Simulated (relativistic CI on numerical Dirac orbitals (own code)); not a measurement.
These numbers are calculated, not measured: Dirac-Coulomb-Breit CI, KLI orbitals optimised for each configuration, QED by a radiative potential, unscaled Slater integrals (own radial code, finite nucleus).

The strongest absorption lines from the ground level of an ion, among the configurations computed and to levels below about 2980 eV (vacuum wavelength in Å, gf): 10.839 (0.0047), 10.888 (0.0052), 10.924 (0.0021), 14.511 (1.6), 14.801 (0.012), 14.847 (1.7), 15.323 (0.012), 15.834 (0.42).

(1) Which ion is it?
A. Fm⁷⁴⁺
B. Fm⁷⁶⁺
C. Sg⁸²⁺
D. Cn⁸⁸⁺

Answers

(1) B. Fm⁷⁶⁺ has 24 electrons and the ground level 3s²3p⁶3d⁶ ³F4; the strongest line goes to 3s²3p⁵3d⁷ ³F°4. The pattern of lines fixes the number of electrons, and along that sequence the line energies rise steadily with the charge (about as its square where n changes within one kind of shell, about linearly where n is kept but much faster in heavy ions where fine structure, which grows about as Z⁴, sets the gap, and irregularly where shells cross), which fixes Z. Configurations outside the model, such as inner-shell arrays, can give stronger lines. At this charge energies of transitions that change n are usually good to better than 1 %, and those within a shell (Δn = 0) to a few per cent.

LS names give the leading component of a level, which can be under half, so a name can repeat, a term be missing and a line seem to break the LS rules.

Run time: the run behind this took 1.7 s on one thread (processor not recorded).
